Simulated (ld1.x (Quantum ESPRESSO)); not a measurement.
# I: TM pseudisation with PBE, fully relativistic reference atom.

* Element: iodine (I)
* Generator: ld1.x (Quantum ESPRESSO) 7.5
* Type: norm-conserving Troullier–Martins (Kleinman–Bylander form)
* Functional: PBE
* Relativity: fully relativistic
* Frozen core: [Kr]
* Valence charge: 17
* Reference configuration: 4d10 5s1.75 5p5.25
* Partial waves: 5s (bound): rc 1.45 bohr; 4d (bound): rc 1.40 bohr; 5p (bound): rc 1.60 bohr
* Local potential: the p channel
* Core correction: a·sin(br)/r model core inside 0.75 bohr

Open shells are filled in proportion to 2j + 1 (rel_dist='average').

All-electron outer shells of the reference configuration (PBE, scalar-relativistic, ld1.x):

| shell | level (eV) | outermost node (bohr) | outermost maximum (bohr) |
| --- | --- | --- | --- |
| 4s | -180.94 | 0.37 | 0.68 |
| 4p | -127.92 | 0.37 | 0.72 |
| 4d | -50.61 | 0.35 | 0.78 |
| 5s | -17.59 | 0.88 | 1.70 |
| 5p | -7.22 | 0.96 | 2.02 |

Results:

```
Cutoffs needed           : 110 Ry and 180 Ry (the cutoffs (Ry, on a coarse ladder) from which the occupation-weighted sum of valence levels, in a spherical-Bessel basis at the reference potential, stays within 10 and 1 mRy of its value at 400 Ry)
Ghost test               : ghost state, extra bound levels that the all-electron valence spectrum of the same l lacks: s at -249.8 eV; a true bound ghost makes a file unfit for plane-wave use (spherical-Bessel basis up to 400 Ry, 20 bohr box)
Largest excitation error : +322 meV (all-electron minus pseudo) for 4d10 5s2 5p1, out of 7 test configurations
```

Note: ghost state, extra bound levels that the all-electron valence spectrum of the same l lacks: s at -249.8 eV. A true bound ghost makes a file unfit for plane-wave use. The potential misses its own reference levels by up to 0.7 eV.

Generation and tests took about 1.9 s on one core of a shared server CPU.
